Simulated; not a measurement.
Species: Ra4+. Configuration: [Hg] 6p4 (the NIST ground configuration). All-electron calculation, Dirac Kohn-Sham, LDA (Slater exchange, Perdew-Zunger correlation), spin-unpolarised, spherical densities, finite nucleus; open shells fill j = l - 1/2 first; Fermi nuclear charge, rms radius 5.7211 fm. Program: a radial shooting solver on a logarithmic mesh with Libxc functionals.

Normalised radial functions P(r) = r R(r) (large component), r in bohr:

r	5d3/2	5d5/2	6p3/2
0.0008829	0.0000	0.0000	0.0008
0.001382	0.0001	0.0000	0.0018
0.002146	0.0003	0.0001	0.0041
0.003358	0.0008	0.0004	0.0090
0.005214	0.0022	0.0012	0.0191
0.008096	0.0062	0.0041	0.0384
0.01267	0.0180	0.0133	0.0724
0.01968	0.0492	0.0394	0.1181
0.03055	0.1226	0.1052	0.1522
0.04782	0.2638	0.2392	0.1108
0.07425	0.4203	0.4013	-0.0558
0.1162	0.3614	0.3750	-0.2106
0.1804	-0.1508	-0.1018	-0.0242
0.2802	-0.6339	-0.6149	0.2949
0.4385	-0.0848	-0.1486	-0.0242
0.6809	0.9710	0.9078	-0.4543
1.057	1.0555	1.0689	0.1104
1.655	0.4083	0.4431	0.8219
2.569	0.0563	0.0666	0.5922
4.022	0.0017	0.0022	0.1191
6.244	0.0000	0.0000	0.0049

5d3/2: eigenvalue -108.84 eV, 2 radial nodes at r = 0.163, 0.454 bohr, <r> = 0.975 bohr, 90 % of the charge inside 1.43 bohr. 5d5/2: eigenvalue -103.21 eV, 2 radial nodes at r = 0.168, 0.467 bohr, <r> = 1.01 bohr, 90 % of the charge inside 1.47 bohr. 6p3/2: eigenvalue -48.077 eV, 4 radial nodes at r = 0.0658, 0.186, 0.431, 1.00 bohr, <r> = 2.00 bohr, 90 % of the charge inside 2.83 bohr.

Timing: the calculation behind this took 0.16 s of wall time on one thread (processor not recorded).
